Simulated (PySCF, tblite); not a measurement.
Isomers of C7H11NOSi, one GFN2-xTB conformer each. Single-point energies are computed at PBE0/pcSseg-1 (PySCF, gas phase, no added dispersion term), electronic only.

Task: Rank them by PBE0/pcSseg-1 energy, lowest first (kcal/mol).
A. `[CH3:1][CH2:2][Si@H:3]1[C:4](=[O:5])[CH:6]=[C:7]1/[CH:8]=[N:9]/[CH3:10]` with C1–C2–Si3–C4 -157°, C6–C7–C8–N9 172°
B. `[CH2:1]=[C:2]([CH3:3])[SiH2:4][O:5]/[C:6]([C:7]#[N:8])=[CH:9]/[CH3:10]` with C1–C2–Si4–O5 -6°, C2–Si4–O5–C6 180°, Si4–O5–C6–C7 176°
C. `[CH2:1]=[C:2]1[CH2:3][C@:4]([C:5]#[N:6])([O:7][CH2:8][CH3:9])[SiH2:10]1` with C3–C4–O7–C8 -179°, C4–O7–C8–C9 172°
D. `[CH3:1][O:2][SiH2:3][NH:4][c:5]1[cH:6][cH:7][cH:8][cH:9][cH:10]1` with C1–O2–Si3–N4 -179°, O2–Si3–N4–C5 180°, Si3–N4–C5–C6 -179°
E. `[CH3:1]/[CH:2]=[C:3](/[C:4]#[N:5])[O:6][SiH2:7][CH:8]1[CH2:9][CH2:10]1` with C2–C3–O6–Si7 -179°, C3–O6–Si7–C8 180°, O6–Si7–C8–C9 -144°
F. `[CH3:1][CH2:2][C:3]1=[CH:4][C:5]([NH:6][CH:7]=[O:8])=[CH:9][SiH2:10]1` with C1–C2–C3–C4 0°, C4–C5–N6–C7 0°, C5–N6–C7–O8 0°
G. `[N:1]#[C:2][CH2:3][C@@H:4]1[CH2:5][C@H:6]([CH:7]=[O:8])[CH2:9][SiH2:10]1` with C2–C3–C4–C5 -62°, C5–C6–C7–O8 130°, C3–C4–C5–C6 -164°, C4–C5–C6–C7 171°, C5–C6–C9–Si10 -38°, C6–C9–Si10–C4 13°
H. `[N:1]#[C:2][C@@:3]([SiH3:4])([CH:5]=[O:6])[CH:7]1[CH2:8][CH2:9][CH2:10]1` with C2–C3–C5–O6 154°, C2–C3–C7–C8 -53°, C3–C7–C8–C9 134°, C7–C8–C9–C10 -13°, C8–C9–C10–C7 13°, C3–C7–C10–C9 -133°
I. `[N:1]#[C:2][CH2:3][CH2:4][SiH2:5][O:6][C@:7]12[CH2:8][C@H:9]1[CH2:10]2` with C2–C3–C4–Si5 180°, C3–C4–Si5–O6 -57°, C4–Si5–O6–C7 -175°, Si5–O6–C7–C8 143°

Result: D (0.0), F (40.3), G (44.1), B (51.7), E (55.3), A (65.6), H (69.4), I (75.1), C (84.2).

As drawn, the lowest has an aromatic ring, an N–H bond and an Si–O bond, which the highest lacks; the highest has a four-membered ring, a C≡N group and an Si–C bond, which the lowest lacks. GFN2-xTB itself gives, in the same order: 0.0, 72.3, 81.5, 70.0, 66.1, 109.6, 85.1, 83.6, 105.6. Both levels put the same isomer lowest; measured from each level's own lowest isomer, the values differ by up to 44.0 kcal/mol (CC[Si@H]1C(=O)C=C1/C=N/C: 109.6 against 65.6).

Task: Which frontier levels, dipoles and rotational constants go with these structures?

Result: 
```csv
SMILES,"HOMO (eV, PBE0/pcSseg-1)",LUMO (eV),dipole (D),"A, B, C (MHz)"
CO[SiH2]Nc1ccccc1,-5.92,-0.02,1.97,"4326, 491.8, 445.1"
CCC1=CC(NC=O)=C[SiH2]1,-6.22,-1.42,2.66,"1461, 867.7, 551.6"
N#CC[C@@H]1C[C@H](C=O)C[SiH2]1,-7.48,-0.89,5.02,"1582, 712.0, 512.6"
C=C(C)[SiH2]O/C(C#N)=C/C,-7.30,-1.07,4.33,"2337, 558.3, 456.1"
C/C=C(/C#N)O[SiH2]C1CC1,-7.16,-1.02,3.87,"1900, 604.0, 479.2"
CC[Si@H]1C(=O)C=C1/C=N/C,-6.45,-2.31,4.33,"1502, 798.9, 548.6"
N#C[C@@]([SiH3])(C=O)C1CCC1,-7.91,-1.42,2.62,"1396, 947.6, 868.6"
N#CCC[SiH2]O[C@]12C[C@H]1C2,-6.81,0.22,4.39,"3156, 452.4, 421.3"
C=C1C[C@](C#N)(OCC)[SiH2]1,-7.42,-1.03,3.47,"1698, 786.0, 671.1"
```

Task: What happens when harmonic zero-point energies from GFN2-xTB frequencies are added?

Result: 
| SMILES | ZPE (kcal/mol) | electronic (kcal/mol) | with ZPE (kcal/mol) |
| --- | --- | --- | --- |
| CO[SiH2]Nc1ccccc1 | 101.7 | 0.0 | 0.0 |
| CCC1=CC(NC=O)=C[SiH2]1 | 101.0 | 40.3 | 39.6 |
| N#CC[C@@H]1C[C@H](C=O)C[SiH2]1 | 101.4 | 44.1 | 43.8 |
| C=C(C)[SiH2]O/C(C#N)=C/C | 99.1 | 51.7 | 49.1 |
| C/C=C(/C#N)O[SiH2]C1CC1 | 100.2 | 55.3 | 53.8 |
| CC[Si@H]1C(=O)C=C1/C=N/C | 101.0 | 65.6 | 64.8 |
| N#C[C@@]([SiH3])(C=O)C1CCC1 | 99.5 | 69.4 | 67.2 |
| N#CCC[SiH2]O[C@]12C[C@H]1C2 | 100.5 | 75.1 | 74.0 |
| C=C1C[C@](C#N)(OCC)[SiH2]1 | 99.7 | 84.2 | 82.3 |

The zero-point energies span 2.6 kcal/mol. The order is unchanged.

Wall time of the runs with 21 atoms in the input: PBE0/pcSseg-1 NMR shielding in PySCF (9 runs), 47 s to 2.1 min each. They ran on one thread of various Arm Neoverse processors. Each time covers all that its run computed. The hosts were shared, so the times are rough.
